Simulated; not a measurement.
A made-up structure of C2H4Si2, closed shell:

```
atom    x (Å)    y (Å)    z (Å)
  C1  -0.7218   1.8086  -0.5801
 Si2  -0.1885   0.2756  -0.0978
  C3  -0.2374  -1.8265   0.4667
 Si4   1.1784  -0.8323   0.3718
  H5  -1.7689   2.0076  -0.7646
  H6  -0.0222   2.6248  -0.7137
  H7   2.5884  -0.7979   0.5362
  H8  -0.4193  -2.8400   0.7183
```

It is relaxed with PBE-D4/def2-SVP and then PBE0-D4/def2-TZVP. Atoms count as bonded within 1.22 times the sum of their covalent radii (H–H: 0.88 Å). The end point is not checked to be a true minimum.

(1) Does its bonding change? (Judge from chemistry; the calculation decides.)

Answers

(1) Computed: No: no bond forms or breaks.

Where it ends: The first stage lowers the energy by 3.08 eV in 10 steps. It ends as C₂H₄Si₂ (C=[si]1c[siH]1):
```json
{"atom": "C1", "x (Å)": "-0.9268", "y (Å)": "1.7373", "z (Å)": "-0.5853"}
{"atom": "Si2", "x (Å)": "-0.0481", "y (Å)": "0.3707", "z (Å)": "-0.1086"}
{"atom": "C3", "x (Å)": "-0.0224", "y (Å)": "-1.3855", "z (Å)": "0.3724"}
{"atom": "Si4", "x (Å)": "1.6370", "y (Å)": "-0.8925", "z (Å)": "0.4438"}
{"atom": "H5", "x (Å)": "-2.0023", "y (Å)": "1.6921", "z (Å)": "-0.7074"}
{"atom": "H6", "x (Å)": "-0.4375", "y (Å)": "2.6822", "z (Å)": "-0.7797"}
{"atom": "H7", "x (Å)": "2.9175", "y (Å)": "-1.5734", "z (Å)": "0.7882"}
{"atom": "H8", "x (Å)": "-0.7090", "y (Å)": "-2.2110", "z (Å)": "0.5134"}
```

For scale, one of the runs: PBE0-D4/def2-TZVP relaxation, 160 basis functions, launched by `dft run in.yaml --threads 2 --pin off --events-out ev --progress --plain --max-ram 4352MiB`. Hardware: 2 CPU threads of an Arm Neoverse V2, shared host. Wall time about 24 s.
